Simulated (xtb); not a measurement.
xtb input (GFN1-xTB):

```bash
xtb mol.xyz --gfn 1 --sp --chrg -1 --uhf 0
```
mol.xyz:
```
3

Ge    -0.31566085    -0.13861252    -0.25058691
O      1.13937697     0.38824038     0.88037767
H      0.98613152     1.32967773     0.97575993
```

Output:

```
           -------------------------------------------------
          |                Calculation Setup                |
           -------------------------------------------------

           -------------------------------------------------
          |                 G F N 1 - x T B                 |
           -------------------------------------------------

        Reference                      10.1021/acs.jctc.7b00118
      * Hamiltonian:
        H0-scaling (s, p, d)           1.850000    2.250000    2.000000
        zeta-weighting                 0.000000
      * Dispersion:
        s8                             2.400000
        a1                             0.630000
        a2                             5.000000
        s9                             0.000000
      * Repulsion:
        kExp                           1.500000
        rExp                           1.000000
      * Coulomb:
        alpha                          2.000000
        third order                    atomic
        anisotropic                    false
      * Halogen bond correction:
        rad-scale                      1.300000
        damping                        0.440000

          ...................................................
          :                      SETUP                      :
          :.................................................:
          :  # basis functions                  16          :
          :  # atomic orbitals                  15          :
          :  # shells                            7          :
          :  # electrons                        12          :
          :  # halogen bonds                     0          :
          :  max. iterations                   250          :
          :  Hamiltonian                  GFN1-xTB          :
          :  restarted?                      false          :
          :  GBSA solvation                  false          :
          :  PC potential                    false          :
          :  electronic temp.          300.0000000     K    :
          :  accuracy                    1.0000000          :
          :  -> integral cutoff          0.2500000E+02      :
          :  -> integral neglect         0.1000000E-07      :
          :  -> SCF convergence          0.1000000E-05 Eh   :
          :  -> wf. convergence          0.2000000E-04 e    :
          :  Broyden damping             0.4000000          :
          :  net charge                         -1          :
          :  unpaired electrons                  0          :
          ...................................................

 iter      E             dE          RMSdq      gap      omega  full diag
   1     -7.0117492 -0.701175E+01  0.846E+00    0.36       0.0  T
   2     -7.0450064 -0.332572E-01  0.360E+00    0.16       1.0  T
   3     -7.0502456 -0.523922E-02  0.178E+00    0.18       1.0  T
   4     -7.0502410  0.461388E-05  0.275E-01    0.18       1.0  T
   5     -7.0503160 -0.749672E-04  0.103E-01    0.18       1.0  T
   6     -7.0503208 -0.478354E-05  0.646E-02    0.18       1.0  T
   7     -7.0503221 -0.136643E-05  0.491E-02    0.18       1.2  T
   8     -7.0503238 -0.164475E-05  0.123E-03    0.18      46.8  T
   9     -7.0503238 -0.107834E-08  0.444E-05    0.18    1300.8  T
  10     -7.0503238 -0.179945E-11  0.237E-06    0.18   24409.5  T

   *** convergence criteria satisfied after 10 iterations ***

         #    Occupation            Energy/Eh            Energy/eV
      -------------------------------------------------------------
         1        2.0000           -0.5591272             -15.2146
         2        2.0000           -0.4020197             -10.9395
         3        2.0000           -0.3588079              -9.7637
         4        2.0000           -0.3240854              -8.8188
         5        2.0000           -0.2628161              -7.1516
         6        1.9371           -0.1845091              -5.0207 (HOMO)
         7        0.0629           -0.1779959              -4.8435 (LUMO)
         8                         -0.0135371              -0.3684
         9                          0.0509485               1.3864
        10                          0.0691009               1.8803
        11                          0.0705623               1.9201
       ...                                ...                  ...
        15                          0.6083783              16.5548
      -------------------------------------------------------------
                  HL-Gap            0.0065132 Eh            0.1772 eV
             Fermi-level           -0.1812525 Eh           -4.9321 eV

 SCC (total)                   0 d,  0 h,  0 min,  0.003 sec
 SCC setup                      ...        0 min,  0.000 sec (  3.663%)
 Dispersion                     ...        0 min,  0.000 sec (  1.758%)
 classical contributions        ...        0 min,  0.000 sec (  0.823%)
 integral evaluation            ...        0 min,  0.001 sec ( 20.160%)
 iterations                     ...        0 min,  0.001 sec ( 47.358%)
 molecular gradient             ...        0 min,  0.001 sec ( 19.829%)
 printout                       ...        0 min,  0.000 sec (  5.979%)

         :::::::::::::::::::::::::::::::::::::::::::::::::::::
         ::                     SUMMARY                     ::
         :::::::::::::::::::::::::::::::::::::::::::::::::::::
         :: total energy              -7.030286417051 Eh    ::
         :: gradient norm              0.035194167243 Eh/a0 ::
         :: HOMO-LUMO gap              0.177231910476 eV    ::
         ::.................................................::
         :: SCC energy                -7.050323793691 Eh    ::
         :: -> electrostatic           0.106653177207 Eh    ::
         :: repulsion energy           0.020431328644 Eh    ::
         :: dispersion energy         -0.000393952003 Eh    ::
         :: halogen bond corr.         0.000000000000 Eh    ::
         :: add. restraining           0.000000000000 Eh    ::
         :: total charge              -1.000000000000 e     ::
         :::::::::::::::::::::::::::::::::::::::::::::::::::::

           -------------------------------------------------
          |                Property Printout                |
           -------------------------------------------------

    * Orbital Energies and Occupations

         #    Occupation            Energy/Eh            Energy/eV
      -------------------------------------------------------------
         1        2.0000           -0.5591272             -15.2146
         2        2.0000           -0.4020197             -10.9395
         3        2.0000           -0.3588079              -9.7637
         4        2.0000           -0.3240854              -8.8188
         5        2.0000           -0.2628161              -7.1516
         6        1.9371           -0.1845091              -5.0207 (HOMO)
         7        0.0629           -0.1779959              -4.8435 (LUMO)
         8                         -0.0135371              -0.3684
         9                          0.0509485               1.3864
        10                          0.0691009               1.8803
        11                          0.0705623               1.9201
        12                          0.1052920               2.8651
        13                          0.1448347               3.9412
        14                          0.2593234               7.0565
        15                          0.6083783              16.5548
      -------------------------------------------------------------
                  HL-Gap            0.0065132 Eh            0.1772 eV
             Fermi-level           -0.1812525 Eh           -4.9321 eV

  Mulliken/CM5 charges         n(s)   n(p)   n(d)
Note: The following floating-point exceptions are signalling: IEEE_DENORMAL
normal termination of xtb
     1Ge   -0.80238 -0.79072   1.804  2.884  0.114
     2O    -0.49648 -0.68443   1.739  4.758  0.000
     3H     0.29886  0.47514   0.701  0.000  0.000

Wiberg/Mayer (AO) data.
largest (>0.10) Wiberg bond orders for each atom

 ---------------------------------------------------------------------------
     #   Z sym  total        # sym  WBO       # sym  WBO       # sym  WBO
 ---------------------------------------------------------------------------
     1  32 Ge   1.316 --     2 O    1.283
     2   8 O    2.191 --     1 Ge   1.283     3 H    0.908
     3   1 H    0.941 --     2 O    0.908
 ---------------------------------------------------------------------------

Topologies differ in total number of bonds
Writing topology from bond orders to xtbtopo.mol

 dipole moment from electron density (au)
     X       Y       Z
   0.4744   1.1733   0.5842  total (Debye):    3.543

           -------------------------------------------------
          | TOTAL ENERGY               -7.030286417051 Eh   |
          | GRADIENT NORM               0.035194167243 Eh/α |
          | HOMO-LUMO GAP               0.177231910476 eV   |
           -------------------------------------------------

------------------------------------------------------------------------
------------------------------------------------------------------------
 total:
 SCF:
```
